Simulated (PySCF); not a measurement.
Cl$_{2}$ (SMILES ClCl), singlet, geometry from GFN2-xTB.

PySCF was given this input:
```python
from pyscf import gto, scf, dft

mol = gto.Mole()
mol.atom = '''
    Cl   -0.00000000   -0.00000000   -1.00842595
    Cl    0.00000000    0.00000000    1.00842595
'''
mol.basis = '3-21g'
mol.verbose = 4
mol.build()

mf = dft.RKS(mol)
mf.xc = 'lc_wpbe'
mf.kernel()
```

Problem. What number of basis functions does LC-WPBE/3-21G give?

Solution. 26
